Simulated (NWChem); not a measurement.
```tsv
	SMILES	formula	geometry optimised at
A	[PH3]->[Ag][Br]	AgPH3Br	PBE0/def2-SVP
B	[NH]=[V]([OH])([F])[F]	VNH2OF2	PBE0/def2-SVP
C	[AlH2][SH]	AlH3S	PBE0/def2-SVP
D	[SiH3][Mg][F]	MgSiH3F	B3LYP/6-31G* (spherical d)
```

### Question
Rank by dipole moment, lowest first, as NWChem gives it at PBE/def2-TZVPP; def2 core potentials past Kr. Flexible species stand in one conformer each, which need not be the lowest.

### Answer
C (0.88 D), D (1.33 D), B (3.24 D), A (7.90 D)
